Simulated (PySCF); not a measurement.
H5OSi2, charge +1, singlet, geometry from GFN2-xTB (a state made from the parent by changing its charge). Base run: PySCF with MP2/STO-3G.

The PySCF input:
```python
from pyscf import gto, scf, mp

mol = gto.Mole()
mol.atom = '''
    Si    1.599546   -0.377732    0.260992
    O     0.112419   -0.027970    0.013900
    Si   -1.588224    0.375492   -0.257898
    H     2.061980   -1.648276   -0.259614
    H     2.382533    0.599916    0.989292
    H    -1.457819    1.762531   -0.679354
    H    -1.935639   -0.595217   -1.285069
    H    -2.108913    0.136177    1.080226
'''
mol.basis = 'sto-3g'
mol.charge = 1
mol.spin = 0
mol.verbose = 4
mol.build()

mf = scf.RHF(mol)
mf.kernel()

pt = mp.MP2(mf, frozen=11)
pt.kernel()
print('E(MP2) = %.10f' % pt.e_tot)
mf.analyze()
```

The base run was repeated with changes; each row names its change, and settings that it needs were set with it.

```
change               basis functions      E (Eh)  MP2 correlation (Eh)  SCF-reference HOMO (eV)  SCF-reference HOMO-LUMO gap (eV)
-------------------  ---------------  ----------  --------------------  -----------------------  --------------------------------
base                              28  -647.93074              -0.13278                   -15.43                             14.79
basis = 3-21G                     45  -652.15265              -0.22161                   -17.36                             12.66
basis = 6-31G                     45  -655.47926              -0.22294                   -17.32                             12.44
basis = def2-SV(P)                60  -655.49452              -0.32400                   -17.60                             12.97
basis = 6-31+G*                   72  -655.71505              -0.32245                   -17.57                             12.78
basis = 6-31G**                   75  -655.74634              -0.34953                   -17.53                             12.94
basis = cc-pVDZ                   75  -655.78126              -0.36326                   -17.52                             12.89
basis = def2-SVP                  75  -655.54497              -0.36197                   -17.56                             12.94
basis = cc-pV(D+d)Z               85  -655.80285              -0.36324                   -17.56                             12.94
basis = 6-311G**                 100  -655.84276              -0.37967                   -17.52                             12.84
basis = def2-SVPD                111  -655.56968              -0.37810                   -17.55                             12.83
basis = aug-pcseg-1              122  -655.73486              -0.37103                   -17.58                             12.77
basis = aug-cc-pVDZ              122  -655.81013              -0.38500                   -17.52                             12.72
```

Totals compare only among sets that treat the same electrons; sets with core potentials leave the core out.
